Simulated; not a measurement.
Species: the zinc ion Zn26+. Configuration: [He] 2s2.

All-electron calculation, scalar-relativistic Kohn-Sham, r2SCAN, spin-polarised, spherical densities, finite nucleus; meta-GGA in the generalised Kohn-Sham scheme; Fermi nuclear charge, rms radius 3.9283 fm. Program: a radial shooting solver on a logarithmic mesh with Libxc functionals.

Energy parts (eV):
| part | energy |
|---|---|
| total | -29723.197 |
| kinetic | 30412.038 |
| electron-nucleus | -61394.797 |
| Hartree | 1923.814 |
| exchange-correlation | -664.253 |

Orbitals (lengths in bohr, moments of r in powers of bohr):
orbital,occ.,eigenvalue (eV),<r^2>
1s,2,-11389.06,0.003350
2s,2,-2625.257,0.05030
2p,0,-2528.746,0.03809
3s,0,-1083.798,0.2571
3d,0,-1044.622,0.1651

The highest occupied level is 2s at -2625.3 eV. Summed over all electrons, <r^2> = 0.1073 bohr^2, which gives a Langevin (diamagnetic) susceptibility term of -0.085 x 10^-6 cm^3/mol. The electron density at the nucleus is 2.562e+04 e/bohr^3 (large components only). The density falls to 0.001 e/bohr^3 at r = 0.65 bohr.

Run time: the run behind this took 0.07 s on one thread (processor not recorded).
